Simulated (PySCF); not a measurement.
The same groups moved round the core (styrene silyl+vinyl). Isolated molecules, 0 K electronic values unless said otherwise. One relaxed conformer stands for each flexible species; it need not be the lowest. Strings in code marks are SMILES.

These are PBE-D3(BJ)/def2-TZVP // B3LYP-D3(BJ)/def2-SVP in PySCF values and carry that method's errors. All candidates: neutral, multiplicity 1. Excitations are Tamm–Dancoff values on a coarser integration grid. The basis has no diffuse functions, so Rydberg states are missing or too high.

The HOMO is -5.51 eV, the HOMO–LUMO gap comes out as 3.05 eV and the S1 excitation (TDA) is 4.08 eV.

Identify which member has these values.
(A) `C=C/C=C/c1ccccc1[SiH3]` (C–C–C–C torsion 180°, C–C–C–C torsion -11°)
(B) `C=C/C=C\c1ccc([SiH3])cc1` (C–C–C–C torsion 175°, C–C–C–C torsion 148°)
(C) `C=CC(=C)c1ccc([SiH3])cc1` (C–C–C–C torsion -170°, C–C–C–C torsion -127°)
(D) `C=CC(=C)c1cccc([SiH3])c1` (C–C–C–C torsion 171°, C–C–C–C torsion 126°)

B, `C=C/C=C\c1ccc([SiH3])cc1` (C–C–C–C torsion 175°, C–C–C–C torsion 148°). The others give `C=C/C=C/c1ccccc1[SiH3]` (C–C–C–C torsion 180°, C–C–C–C torsion -11°): -5.41 eV, 2.86 eV, 3.93 eV; `C=CC(=C)c1ccc([SiH3])cc1` (C–C–C–C torsion -170°, C–C–C–C torsion -127°): -5.75 eV, 3.64 eV, 4.19 eV; `C=CC(=C)c1cccc([SiH3])c1` (C–C–C–C torsion 171°, C–C–C–C torsion 126°): -5.75 eV, 3.70 eV, 4.17 eV
